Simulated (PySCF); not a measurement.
Cl₃Si, charge +1, singlet, at a GFN2-xTB geometry (a state made from the parent by changing its charge), with bond 3-2 at 1.3 times its length; R2SCAN/3-21G run with PySCF.

Here is a job for PySCF.
```python
from pyscf import gto, scf, dft

mol = gto.M(
    atom='''
Cl    1.88651495   -0.44902000   -0.02617605
Si   -0.00000000   -0.00000000   -0.00000000
Cl   -1.73216620   -1.83190670   -0.01477893
Cl   -0.55407941    1.85817901    0.03754447
''',
    basis='3-21g',
    charge=1,
    verbose=4,
)

mf = dft.RKS(mol)
mf.xc = 'r2scan'
mf.init_guess = 'vsap'
mf.kernel()
mf.analyze()
```

What the program printed (banner, timings and long lists left out):

```
PySCF version 2.14.0

[INPUT] verbose = 4
[INPUT] num. atoms = 4
[INPUT] num. electrons = 64
[INPUT] charge = 1
[INPUT] spin (= nelec alpha-beta = 2S) = 0
[INPUT] symmetry False subgroup None
[INPUT] Mole.unit = angstrom
[INPUT] Symbol           X                Y                Z      unit          X                Y                Z       unit  Magmom
[INPUT]  1 Cl     1.886514950000  -0.449020000000  -0.026176050000 AA    3.564996585398  -0.848524824452  -0.049465565523 Bohr   0.0
[INPUT]  2 Si     0.000000000000   0.000000000000   0.000000000000 AA    0.000000000000   0.000000000000   0.000000000000 Bohr   0.0
[INPUT]  3 Cl    -1.732166200000  -1.831906700000  -0.014778930000 AA   -3.273319720229  -3.461801948756  -0.027928130114 Bohr   0.0
[INPUT]  4 Cl    -0.554079410000   1.858179010000   0.037544470000 AA   -1.047058336161   3.511449419315   0.070948765792 Bohr   0.0

nuclear repulsion = 304.315767863002
number of shells = 28
number of NR pGTOs = 108
number of NR cGTOs = 52
basis = 3-21g
ecp = {}

******** <class 'pyscf.dft.rks.RKS'> ********
method = RKS
initial guess = vsap
damping factor = 0
level_shift factor = 0
DIIS = <class 'pyscf.scf.diis.CDIIS'>
diis_start_cycle = 1
diis_space = 8
diis_damp = 0
SCF conv_tol = 1e-09
SCF conv_tol_grad = None
SCF max_cycles = 50
direct_scf = True
direct_scf_tol = 1e-13
XC library pyscf.dft.libxc version 7.1.2
    S. Lehtola, C. Steigemann, M. J. T. Oliveira, and M. A. L. Marques,  SoftwareX 7, 1–5 (2018)
XC functionals = r2scan
    J. W. Furness, A. D. Kaplan, J. Ning, J. P. Perdew, and J. Sun,  J. Phys. Chem. Lett. 11, 8208–8215 (2020)
    J. W. Furness, A. D. Kaplan, J. Ning, J. P. Perdew, and J. Sun,  J. Phys. Chem. Lett. 11, 9248–9248 (2020)
    J. W. Furness, A. D. Kaplan, J. Ning, J. P. Perdew, and J. Sun,  J. Phys. Chem. Lett. 11, 8208–8215 (2020)
    J. W. Furness, A. D. Kaplan, J. Ning, J. P. Perdew, and J. Sun,  J. Phys. Chem. Lett. 11, 9248–9248 (2020)
radial grids:
    Treutler-Ahlrichs [JCP 102, 346 (1995); DOI:10.1063/1.469408] (M4) radial grids

becke partition: Becke, JCP 88, 2547 (1988); DOI:10.1063/1.454033
pruning grids: <function nwchem_prune>
grids dens level: 3
symmetrized grids: False
atomic radii adjust function: <function treutler_atomic_radii_adjust>
small_rho_cutoff = 0
Set gradient conv threshold to 3.16228e-05
tot grids = 75824
  HOMO = -0.346095433152982  LUMO = -0.252531897112034  gap/eV = 2.54599
init E= -1661.37184351904
  HOMO = -0.504619377786673  LUMO = -0.407555559153015  gap/eV = 2.64124
cycle= 1 E= -1661.37448402063  delta_E= -0.00264  |g|= 0.156  |ddm|= 0.473
  HOMO = -0.488967912360745  LUMO = -0.420996116063652  gap/eV = 1.84961
cycle= 2 E= -1661.32633022675  delta_E= 0.0482  |g|= 0.386  |ddm|= 0.763
  HOMO = -0.515786786052554  LUMO = -0.419620674112652  gap/eV = 2.61681
cycle= 3 E= -1661.38082974329  delta_E= -0.0545  |g|= 0.0871  |ddm|= 0.622
  HOMO = -0.505166515658299  LUMO = -0.416418763994229  gap/eV = 2.41495
cycle= 4 E= -1661.3840177678  delta_E= -0.00319  |g|= 0.00466  |ddm|= 0.15
  HOMO = -0.505018261748803  LUMO = -0.416399972212959  gap/eV = 2.41143
cycle= 5 E= -1661.38402294807  delta_E= -5.18e-06  |g|= 0.00185  |ddm|= 0.00526
  HOMO = -0.505266537177187  LUMO = -0.416479777305201  gap/eV = 2.41601
cycle= 6 E= -1661.38402457183  delta_E= -1.62e-06  |g|= 0.000106  |ddm|= 0.00327
  HOMO = -0.50526279218827  LUMO = -0.416467378798764  gap/eV = 2.41625
cycle= 7 E= -1661.38402457665  delta_E= -4.81e-09  |g|= 9.85e-06  |ddm|= 0.00016
  HOMO = -0.505264385487651  LUMO = -0.416468980372604  gap/eV = 2.41625
cycle= 8 E= -1661.38402457666  delta_E= -1.66e-11  |g|= 3.7e-06  |ddm|= 1.68e-05
  HOMO = -0.505264555631965  LUMO = -0.416468857613165  gap/eV = 2.41625
Extra cycle  E= -1661.38402457665  delta_E= 1.11e-11  |g|= 7.75e-06  |ddm|= 1.74e-05
converged SCF energy = -1661.38402457665
**** SCF Summaries ****
Total Energy =                       -1661.384024576652791
Nuclear Repulsion Energy =             304.315767863002009
One-electron Energy =                -2887.395452509093047
Two-electron Energy =                  921.695660069438190
Two-electron Coulomb Energy =         1026.616849261933567
DFT Exchange-Correlation Energy =     -104.921189192495319
HOMO-LUMO gap [eV] =                     2.416254015704920
**** MO energy ****
MO #1   energy= -100.777697308858  occ= 2
MO #2   energy= -100.777637325753  occ= 2
MO #3   energy= -100.723214427867  occ= 2
MO #4   energy= -65.7725881728252  occ= 2
MO #5   energy= -9.59960490932767  occ= 2
MO #6   energy= -9.59942134657718  occ= 2
MO #7   energy= -9.53450603506565  occ= 2
MO #8   energy= -7.35393438529398  occ= 2
MO #9   energy= -7.35377773874637  occ= 2
MO #10  energy= -7.34419205086792  occ= 2
MO #11  energy= -7.3440688818565   occ= 2
MO #12  energy= -7.34213147627493  occ= 2
MO #13  energy= -7.34207812614592  occ= 2
MO #14  energy= -7.29378287220696  occ= 2
MO #15  energy= -7.2795123313025   occ= 2
MO #16  energy= -7.27834251529062  occ= 2
MO #17  energy= -5.58839837763951  occ= 2
MO #18  energy= -3.93174860825815  occ= 2
MO #19  energy= -3.92955656815265  occ= 2
MO #20  energy= -3.92851056922732  occ= 2
MO #21  energy= -1.13627046199185  occ= 2
MO #22  energy= -1.10136648920073  occ= 2
MO #23  energy= -0.982754550919706 occ= 2
MO #24  energy= -0.762669774716084 occ= 2
MO #25  energy= -0.675620792377232 occ= 2
MO #26  energy= -0.639835955734859 occ= 2
MO #27  energy= -0.629550722247421 occ= 2
MO #28  energy= -0.585831622842416 occ= 2
MO #29  energy= -0.576572192057172 occ= 2
MO #30  energy= -0.570652134963756 occ= 2
MO #31  energy= -0.509422929725642 occ= 2
MO #32  energy= -0.505264555631965 occ= 2
MO #33  energy= -0.416468857613165 occ= 0
MO #34  energy= -0.385726919649431 occ= 0
MO #35  energy= -0.240832064407907 occ= 0
MO #36  energy= -0.201096373871189 occ= 0
MO #37  energy= 0.00344147442486553 occ= 0
MO #38  energy= 0.0607560253580186 occ= 0
MO #39  energy= 0.0838595156435252 occ= 0
MO #40  energy= 0.102959615826183  occ= 0
 ** Mulliken pop on meta-lowdin orthogonal AOs  **
 ** Mulliken pop  **
 ** Mulliken atomic charges  **
charge of    0Cl =      0.09091
charge of    1Si =      0.84171
charge of    2Cl =     -0.02352
charge of    3Cl =      0.09090

WARN: System has nonzero charge 1; the dipole moment is origin-dependent.
Location of origin: [0. 0. 0.]

Dipole moment(X, Y, Z, Debye):  0.79167,  0.83727,  0.00674
```
